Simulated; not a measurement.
A set of 12 reactions (substitution), with CCSD(T)/CBS values in kJ/mol:

```json
{"reaction": "`C#COCCS` + `BN` → `BNCS` + `C#COC`", "ΔE": "41.4"}
{"reaction": "`COC=S` + `[SiH]S` → `CS[SiH]` + `OC=S`", "ΔE": "-35.4"}
{"reaction": "`C[CH](F)[InH2]` + HBr → `CC(F)Br` + `[InH3]`", "ΔE": "4.8"}
{"reaction": "`CB(C)CN` + `[OH][Mo]([OH])([F])([F])([F])[F]` → `C[O][Mo]([OH])([F])([F])([F])[F]` + `CBCN`", "ΔE": "63.7"}
{"reaction": "`CC(F)OC=N` + `[OH][GeH]` → `C[O][GeH]` + `N=COCF`", "ΔE": "100.3"}
{"reaction": "`CC(=N)C=O` + H–F → `N=C(F)C=O` + CH₄", "ΔE": "21.3"}
{"reaction": "`[CH3][SnH2][CH2]Cl` + `NC=[Se]` → `CNC=[Se]` + `Cl[CH2][SnH3]`", "ΔE": "47.6"}
{"reaction": "`NCN[SiH3]` + `BNC` → `BN(C)CN` + `N[SiH3]`", "ΔE": "-11.8"}
{"reaction": "`COC=N` + `[NH2][GaH][CH2]F` → `C[NH][GaH][CH2]F` + `N=CO`", "ΔE": "-4.5"}
{"reaction": "`CC(N)(N)[CH2][GaH2]` + H₂S → `S[CH2][GaH2]` + `CC(N)N`", "ΔE": "69.7"}
{"reaction": "`CCCCF` + `CC(C)N` → `CCCCNC(C)C` + H–F", "ΔE": "-9.3"}
{"reaction": "`CC1COC1` + H₂S → `SC1COC1` + CH₄", "ΔE": "6.0"}
```

Gas-phase electronic energies from the program, PBE0-D4/def2-TZVP geometries. CCSD(T)/CBS is the MP2 limit (def2-TZVPP, def2-QZVPP) plus CCSD(T) − MP2 in def2-TZVPP, frozen cores. This one scheme is used for every species. Functionals use def2-TZVPP. B3LYP here is the variant with VWN-RPA as its local correlation; programs differ in this. def2 core potentials past Kr. For Br, Ga, Ge, In, Mo, Se, Sn outer-core shells are correlated without core-valence functions, which leaves a few kJ/mol of doubt a bond. Scalar relativity is left out up to krypton. Each species was taken in one conformer, which may not be the lowest. Close contacts that the SMILES don't draw, and that count in the energies: Ga···N 2.16 Å in `CC(N)(N)[CH2][GaH2]`; Ga···S 2.62 Å in `S[CH2][GaH2]`.

(1) Give the mean, mean absolute and largest difference (level minus CCSD(T)/CBS, kJ/mol) for: PBE-D4, r2SCAN-D4, PBE0-D4, B2PLYP, r2SCAN, PBE0, B3LYP, HF/def2-TZVPP, HF/def2-QZVPP, MP2/def2-QZVPP, SCS-MP2/def2-QZVPP, HF/CBS(def2), MP2/CBS(def2), CCSD/CBS(def2). (An estimate is asked.)

The largest T1 diagnostic in the set is 0.025, for `[OH][Mo]([OH])([F])([F])([F])[F]` (customary mark 0.02).

CCSD(T)/CBS is a level of theory with its own doubt, and the functionals carry their triple-zeta basis error, so these figures describe this set and don't rank the functionals.

Results:

(1) Computed: 
```json
{"level": "PBE-D4", "mean": "-5.1", "mean absolute": "6.9", "largest": "-19.2"}
{"level": "r2SCAN-D4", "mean": "-2.9", "mean absolute": "6.1", "largest": "-23.9"}
{"level": "PBE0-D4", "mean": "-3.2", "mean absolute": "5.1", "largest": "-13.5"}
{"level": "B2PLYP", "mean": "-2.7", "mean absolute": "7.0", "largest": "-17.1"}
{"level": "r2SCAN", "mean": "-2.9", "mean absolute": "7.0", "largest": "-25.0"}
{"level": "PBE0", "mean": "-3.1", "mean absolute": "6.9", "largest": "-17.0"}
{"level": "B3LYP", "mean": "-3.7", "mean absolute": "11.0", "largest": "27.5"}
{"level": "HF/def2-TZVPP", "mean": "-1.2", "mean absolute": "14.2", "largest": "35.4"}
{"level": "HF/def2-QZVPP", "mean": "-1.2", "mean absolute": "14.4", "largest": "35.7"}
{"level": "MP2/def2-QZVPP", "mean": "-0.7", "mean absolute": "3.1", "largest": "-8.1"}
{"level": "SCS-MP2/def2-QZVPP", "mean": "-1.1", "mean absolute": "2.2", "largest": "-8.0"}
{"level": "HF/CBS(def2)", "mean": "-1.2", "mean absolute": "14.5", "largest": "35.7"}
{"level": "MP2/CBS(def2)", "mean": "-0.4", "mean absolute": "3.5", "largest": "-8.6"}
{"level": "CCSD/CBS(def2)", "mean": "0.8", "mean absolute": "1.4", "largest": "4.5"}
```

Wall times of runs on species here (2 to 25 atoms): PBE-D4/def2-TZVPP single point (45 runs), 0.2 to 9.6 s each on 2 to 4 threads, plus one NVIDIA H100 GPU for 4 of the runs; PBE0-D4/def2-TZVPP single point (45 runs), 0.15 to 9 s each on 2 to 4 threads, plus one NVIDIA H100 GPU for 4 of the runs; MP2/def2-QZVPP single point (33 runs), 4.6 to 45 s each on 2 to 4 threads, plus one NVIDIA H100 GPU for 4 of the runs; CCSD(T)/def2-QZVPP single point (12 runs), 0.75 s to 9.2 min each on 2 to 4 threads, plus one NVIDIA H100 GPU for 2 of the runs; CCSD(T)/def2-TZVPP single point (45 runs), 0.25 s to 13 min each on 2 to 4 threads, plus one NVIDIA H100 GPU for 4 of the runs; PBE0-D4/def2-TZVP vibrational analysis (34 runs), 1.2 s to 5.5 min each on 2 to 4 threads, plus one NVIDIA H100 GPU for 2 of the runs. They ran on various AMD EPYC, Arm Neoverse and Intel Xeon processors (where recorded). Some hosts and some GPUs were shared with other jobs. The program was a development build.
